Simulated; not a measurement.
Values are calculated unless marked as measured or tabulated.
All-electron atom: Si4+ in [Ne] (the NIST ground configuration). Code: a radial shooting solver on a logarithmic mesh with Libxc functionals. Model: non-relativistic Kohn-Sham, exchange-only LDA, spin-polarised, spherical densities, point nucleus.

X-ray form factor f0, the Fourier transform of the density (f0(0) = 10):

| sin(theta)/lambda (1/angstrom) | f0 (electrons) |
|---|---|
| 0.05 | 9.946 |
| 0.1 | 9.786 |
| 0.15 | 9.529 |
| 0.2 | 9.186 |
| 0.25 | 8.772 |
| 0.3 | 8.305 |
| 0.4 | 7.277 |
| 0.5 | 6.229 |
| 0.6 | 5.252 |
| 0.8 | 3.690 |
| 1 | 2.675 |
| 1.25 | 1.964 |
| 1.5 | 1.600 |
| 2 | 1.259 |

Run time: the calculation behind this took 0.06 s of wall time on one thread (processor not recorded).
